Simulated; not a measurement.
All-electron atom: Cr+ in [Ar] 3d5. Calculated with a radial shooting solver on a logarithmic mesh with Libxc functionals: scalar-relativistic Kohn-Sham, exchange-only r2SCAN, spin-polarised, spherical densities, finite nucleus; open shells are filled with parallel spins first; meta-GGA in the generalised Kohn-Sham scheme; Fermi nuclear charge, rms radius 3.6452 fm.

Radial electron density D(r) = 4 pi r^2 rho(r):

```
   r/bohr * D(r) (the largest magnitude, 31.4, reaches the edge; | marks zero)
 0.003055 | *
 0.003444 | *
 0.003914 |  *
 0.004449 |   *
 0.005016 |   *
 0.005701 |    *
 0.006428 |      *
 0.007306 |       *
 0.008237 |         *
 0.009362 |           *
  0.01064 |              *
    0.012 |                *
  0.01363 |                    *
  0.01537 |                       *
  0.01747 |                           *
  0.01986 |                               *
  0.02239 |                                   *
  0.02545 |                                       *
  0.02869 |                                           *
  0.03261 |                                              *
  0.03706 |                                                *
  0.04179 |                                                 *
   0.0475 |                                                 *
  0.05355 |                                                *
  0.06086 |                                              *
  0.06862 |                                           *
  0.07799 |                                        *
  0.08864 |                                      *
  0.09995 |                                     *
   0.1136 |                                       *
   0.1281 |                                          *
   0.1456 |                                              *
   0.1654 |                                                  *
   0.1865 |                                                     *
    0.212 |                                                      *
    0.239 |                                                    *
   0.2717 |                                              *
   0.3063 |                                      *
   0.3482 |                             *
   0.3957 |                      *
   0.4461 |                  *
   0.5071 |                 *
   0.5717 |                  *
   0.6498 |                     *
   0.7385 |                      *
   0.8327 |                      *
   0.9464 |                    *
    1.067 |                 *
    1.213 |             *
    1.378 |         *
    1.554 |      *
    1.766 |    *
    1.991 |  *
    2.263 | *
    2.552 |*
      2.9 |*
    3.297 *
    3.717 *
    4.224 *
    4.763 *
    5.413 *
```

D(r) has 3 maxima, at r = 0.0438, 0.205, 0.787 bohr, and minima at 0.0984, 0.499 bohr, inside which lie 2.13, 10.56 electrons.

The run behind this took 0.13 s on one thread (processor not recorded).
